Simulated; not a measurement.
```yaml
crystal:
  periodic: [false, false, false]
  atoms:
    - {symbol: O, position_ang: [1.357122, -2.072673, 1.314988]}
    - {symbol: C, position_ang: [0.895311, -1.238797, 0.643282]}
    - {symbol: N, position_ang: [0.480127, -0.380200, -0.084302]}
    - {symbol: Ge, position_ang: [-0.969132, 0.657503, -0.505953]}
    - {symbol: H, position_ang: [-0.705024, 1.161326, -1.939308]}
    - {symbol: H, position_ang: [-1.016304, 1.808742, 0.525193]}
basis:
  gaussian: {orbitals: def2-SVPD, final_grid: {core_spheres: 20, valence_spheres: 16, degree: 47}, point_charges: [{charge: 2.00, position_ang: [4.945, -0.986, 0.334]}]}
total_charge: 4
magnetization: {spin_polarized: true, initial_magnetization: 1}
hamiltonian: {xc: {name: BLYP}, dispersion: d3bj}
```

```sh
$ dft run in.yaml --threads 4 --pin off --events-out ev --progress --plain --max-ram 10444MiB
```

It prints (some lines left out):

```
Functional definition: BLYP
1066 factors; their error is unknown
mean field evaluation 1: about -60884.3005 eV, gradient 1.2e2 eV
mean field evaluation 2: about -59635.0650 eV, gradient 2.8e2 eV
mean field evaluation 4: about -60963.4830 eV, gradient 8.6e1 eV
mean field evaluation 8: about -61011.3896 eV, gradient 9.2e0 eV
mean field evaluation 16: about -61012.3882 eV, gradient 1.9e-1 eV
mean field evaluation 64: about -61011.3327 eV, gradient 4.0e0 eV
mean field -61012.34179479 eV, -2242.1622053079 hartree, gradient 2.4e-5 eV, S^2 1.422683; 5 other end points of the search recorded, 0 dependent functions left out
reference -61012.34215056 eV, -2242.1622183821 hartree; 26, 25 occupied and 91, 92 virtual orbitals, 1066 factors
Total energy: -61012.58197756 eV, -2242.1710318620 hartree
```

Question: What is wrong with this run?

Answer: The charge is far from anything that the molecule holds. The calculation finished and met its thresholds. The result belongs to that input, not to the molecule as meant.
